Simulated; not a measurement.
Abridged output of a molecular run:

```
Functional definition: HF
1149 factors; integrals over basis functions are off by at most 1.1e-3 eV
mean field evaluation 1: about -20822.6097 eV, gradient 4.9e1 eV
mean field evaluation 2: about -20822.8201 eV, gradient 4.9e1 eV
mean field evaluation 4: about -20828.4934 eV, gradient 5.5e0 eV
mean field evaluation 8: about -20828.6180 eV, gradient 5.0e-1 eV
mean field -20828.61964811 eV, -765.4376539226 hartree, gradient 1.3e-6 eV, S^2 0.000000; 0 other end points of the search recorded, 0 dependent functions left out
11 core orbitals not correlated: weight in the atoms' cores, before any rotation towards them, 1.000 or more for the frozen orbitals, at most 0.000 for the correlated occupied ones
reference -20828.61964811 eV, -765.4376539226 hartree; 19, 19 occupied and 87, 87 virtual orbitals, 1149 factors
second order -26.90165587 eV of doubles, -0.00000000 eV of singles
cycle   1  -26.98620218 eV  change   -8.5e-2 eV  update   1.3e-1
cycle   2  -27.76281386 eV  change   -7.8e-1 eV  update   3.9e-2
cycle   3  -27.95560269 eV  change   -1.9e-1 eV  update   2.0e-2
cycle   4  -27.94760095 eV  change    8.0e-3 eV  update   5.4e-3
cycle   5  -27.94831579 eV  change   -7.1e-4 eV  update   2.4e-3
cycle   6  -27.94957193 eV  change   -1.3e-3 eV  update   6.9e-4
cycle   7  -27.94902055 eV  change    5.5e-4 eV  update   2.4e-4
cycle   8  -27.94891468 eV  change    1.1e-4 eV  update   8.7e-5
cycle   9  -27.94892028 eV  change   -5.6e-6 eV  update   3.2e-5
perturbative correction -0.91797278 eV, -0.0337348775 hartree
Total energy: -20857.48654117 eV, -766.4984926759 hartree
```

Its atoms:

```xyz
10

B    -1.652    0.930   -0.835
O    -0.395    1.064   -0.334
C     0.185    0.073    0.395
Cl    0.494    0.611    2.049
O     1.416   -0.201   -0.268
C     2.052   -1.240    0.150
N     2.643   -2.171    0.486
H    -2.071    1.856   -1.454
H    -2.257   -0.083   -0.635
H    -0.415   -0.839    0.447
```

(1) Which basis set was used?
A. cc-pV(Q+d)Z
B. def2-TZVPPD
C. def2-QZVPP
D. def2-SVP

(2) Write the keys of the input that set method, charge and spin (a neutral closed shell needs none for the last two).

## Answers

(1) D. It gives 117 functions.

(2) 
```yaml
correlation: {method: ccsd_t}
```

Wall times of runs on this molecule (10 atoms): CCSD(T)/def2-SVP single point, 11 s; CCSD(T)/def2-TZVPP single point, 5.7 min. They ran on 4 threads of Arm Neoverse V2. The hosts were shared with other jobs. The program was a development build.
